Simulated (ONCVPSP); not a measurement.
## Pseudopotential generation for Al (Z = 13): ONCV, PBE, scalar-relativistic.

ONCVPSP 4.0.1 was run on this input:

```
# ATOM AND REFERENCE CONFIGURATION
# atsym  z   nc   nv     iexc    psfile
  Al 13.00    1    4        4      upf
#
#   n    l    f
    1    0    2.00
    2    0    2.00
    2    1    6.00
    3    0    2.00
    3    1    1.00
#
# PSEUDOPOTENTIAL AND OPTIMIZATION
# lmax
    1
#
#   l,   rc,      ep,       ncon, nbas, qcut
    0    1.10    0.00    3    7   10.20
    1    1.25    0.00    4    8    9.80
#
# LOCAL POTENTIAL
# lloc, lpopt,  rc(5),   dvloc0
    4    5    0.75    4.00
#
# VANDERBILT-KLEINMAN-BYLANDER PROJECTORs
# l, nproj, debl
    0    2    3.60
    1    3    3.50
#
# MODEL CORE CHARGE
# icmod, fcfact, rcfact
    0    0.00    0.00
#
# LOG DERIVATIVE ANALYSIS
# epsh1, epsh2, depsh
   -5.00    5.00    0.04
#
# OUTPUT GRID
# rlmax, drl
    6.00    0.01
#
# TEST CONFIGURATIONS
# ncnf
    4
# nvcnf
#   n    l    f
    4
    2    0    2.00
    2    1    6.00
    3    0    2.00
    3    1    0.00
#
    4
    2    0    2.00
    2    1    6.00
    3    0    1.00
    3    1    0.00
#
    4
    2    0    2.00
    2    1    6.00
    3    0    0.00
    3    1    0.00
#
    4
    2    0    1.00
    2    1    6.00
    3    0    2.00
    3    1    1.00
#
```

Command:

```bash
oncvpsp.x < Al.dat > Al.out
```

Output (shortened: citation, most of the input echo, consistency checks and plot data are left out):

```
ONCVPSP  (Optimized Norm-Conservinng Vanderbilt PSeudopotential)
scalar-relativistic version 4.0.1

#   n    l    f        energy (Ha)
    1    0    2.00    -5.5533531E+01
    2    0    2.00    -3.9749958E+00
    2    1    6.00    -2.5593353E+00
    3    0    2.00    -2.8491419E-01
    3    1    1.00    -9.9667823E-02

Reference configufation results
  iterations    25
  all-electron total energy (Ha)   -2.42684666D+02

Begin loop to  construct optimized pseudo wave functions
and semi-local pseudopoentials for all angular momenta

Calculating optimized projector #   1

 for l=   0

    Fraction of norm inside rc  0.940682
    Optimizing pswf for qcut=  10.20 a_B^-1,  ecut=  52.04 Ha
    Residual kinetic energy error=  2.30D-07 Ha

    Energy error per electron        Cutoff
         Ha          eV             Ha
         0.01000     0.27211       20.28
         0.00100     0.02721       27.11
         0.00010     0.00272       33.04
         0.00001     0.00027       38.03

Calculating optimized projector #   2

 for l=   0

    Fraction of norm inside rc  0.039823
    Optimizing pswf for qcut=  10.20 a_B^-1,  ecut=  52.04 Ha
    Residual kinetic energy error=  3.96D-07 Ha

    Energy error per electron        Cutoff
         Ha          eV             Ha
         0.01000     0.27211       13.39
         0.00100     0.02721       19.64
         0.00010     0.00272       24.88
         0.00001     0.00027       29.23

   Wellstate for l =  1  n =  5
     eigenvalue =   3.4003
     asymptotic potential =   3.9003
     half-point radius =  3.1268

Calculating optimized projector #   1

 for l=   1

    Fraction of norm inside rc  0.959149
    Optimizing pswf for qcut=   9.80 a_B^-1,  ecut=  48.02 Ha
    Residual kinetic energy error=  2.44D-04 Ha

    Energy error per electron        Cutoff
         Ha          eV             Ha
         0.01000     0.27211       37.45
         0.00100     0.02721       43.86
         0.00010     0.00272       79.81
         0.00001     0.00027      138.41

Calculating optimized projector #   2

 for l=   1

    Fraction of norm inside rc  0.027631
    Optimizing pswf for qcut=   9.80 a_B^-1,  ecut=  48.02 Ha
    Residual kinetic energy error=  8.79D-05 Ha

    Energy error per electron        Cutoff
         Ha          eV             Ha
         0.01000     0.27211       29.35
         0.00100     0.02721       39.44
         0.00010     0.00272       47.83
         0.00001     0.00027      109.32

Calculating optimized projector #   3

 for l=   1

    Fraction of norm inside rc  0.091383
    Optimizing pswf for qcut=   9.80 a_B^-1,  ecut=  48.02 Ha
    Residual kinetic energy error=  1.39D-03 Ha

    Energy error per electron        Cutoff
         Ha          eV             Ha
         0.01000     0.27211       39.90
         0.00100     0.02721       49.26
         0.00010     0.00272       78.88
         0.00001     0.00027      153.61

Construct Vanderbilt / Kleinmman-Bylander projectors

B matrix Hermiticity error, ll=   0
   1   2    2.9106E-04

  Orthonormal projector coefficients  3.0141E+00 -6.3784E-01

B matrix Hermiticity error, ll=   1
   1   2    1.2339E-04
   1   3    3.9851E-04
   2   3   -7.0080E-05

  Orthonormal projector coefficients -1.3190E+01 -7.6333E+00 -2.7131E+00

Pseudoatom total energy  -77.426590

Diagnostic tests using Vanderbilt-Kleinman-Bylander pseudopotentials
  1 or more projectors used as specified by nproj input data

   l    rcore       rmatch      e in        delta e   norm test  slope test

   0   1.1044894   1.1380241  -3.9749958   0.0000074   1.0001790   1.0001675
   0   1.1044894   1.1380241  -0.2849142   0.0000075   1.0000476   1.0000324

   1   1.2523311   1.2903546  -2.5593353  -0.0000021   1.0001401   1.0001403
   1   1.2523311   1.2903546  -0.0996678   0.0000039   1.0000421   1.0000382
   1   1.2523311   1.2903546   3.4003322   0.0000572   1.0002419   1.0002419

 Testing for bound ghosts
   n   l    E NL Schr. Eq   E Basis Diag.   E Cutoff

   1   0       -3.974988       -3.974977    155.41
   2   0       -0.284907       -0.056124    155.41

   2   1       -2.559337       -2.559323    252.82
   3   1       -0.099664        0.125009    252.82

 Testing for highly-localized positive-energy ghosts
       l    <radius>/rc     E Basis Diag.   E Cutoff

Test configuration 0

   n   l     f        eae           eps        diff
   1   0  2.0000  -55.53353116
   2   0  2.0000   -3.97499583   -3.97498845    7.38D-06
   2   1  6.0000   -2.55933530   -2.55933743   -2.13D-06
   3   0  2.0000   -0.28491419   -0.28490671    7.47D-06
   3   1  1.0000   -0.09966782   -0.09966389    3.93D-06

    Total energies and differences
      AE_ref= -2.42684666D+02  AE_tst= -2.42684666D+02  dif=  0.00D+00
      PS_ref= -7.74265897D+01  PS_tst= -7.74265897D+01  dif= -4.26D-14
      PSP excitation error=  4.26D-14

Test configuration 1

   n   l     f        eae           eps        diff
   1   0  2.0000  -55.84548693
   2   0  2.0000   -4.28139008   -4.28088837    5.02D-04
   2   1  6.0000   -2.86614977   -2.86486945    1.28D-03
   3   0  2.0000   -0.54427607   -0.54424603    3.00D-05

    Total energies and differences
      AE_ref= -2.42684666D+02  AE_tst= -2.42472946D+02  dif=  2.12D-01
      PS_ref= -7.74265897D+01  PS_tst= -7.72148813D+01  dif=  2.12D-01
      PSP excitation error=  1.23D-05

Test configuration 2

   n   l     f        eae           eps        diff
   1   0  2.0000  -56.31071886
   2   0  2.0000   -4.73212529   -4.73347606   -1.35D-03
   2   1  6.0000   -3.31704612   -3.31540468    1.64D-03
   3   0  1.0000   -0.87271849   -0.87284312   -1.25D-04

    Total energies and differences
      AE_ref= -2.42684666D+02  AE_tst= -2.41766424D+02  dif=  9.18D-01
      PS_ref= -7.74265897D+01  PS_tst= -7.65083113D+01  dif=  9.18D-01
      PSP excitation error= -3.65D-05

Test configuration 3

psatom: WARNING lschvkbb convergence error n,l,iter=   3   1   4
ea(ii),et,emin,emax -1.077039E-01 -1.184742E-01 -1.184742E-01 -1.184742E-01
run_config: WARNING for fully non-local PS atom, stg. 1
 WARNING no output for configuration 4

Test configuration 4

   n   l     f        eae           eps        diff
   1   0  2.0000  -56.75535137
   2   0  1.0000   -4.91869118   -4.96034224   -4.17D-02
   2   1  6.0000   -3.52137974   -3.50778319    1.36D-02
   3   0  2.0000   -0.66932370   -0.67109288   -1.77D-03
   3   1  1.0000   -0.42303690   -0.42272661    3.10D-04

    Total energies and differences
      AE_ref= -2.42684666D+02  AE_tst= -2.38248667D+02  dif=  4.44D+00
      PS_ref= -7.74265897D+01  PS_tst= -7.29699479D+01  dif=  4.46D+00
      PSP excitation error= -2.06D-02
```

The run took about 3.8 s on one core of a shared server CPU.
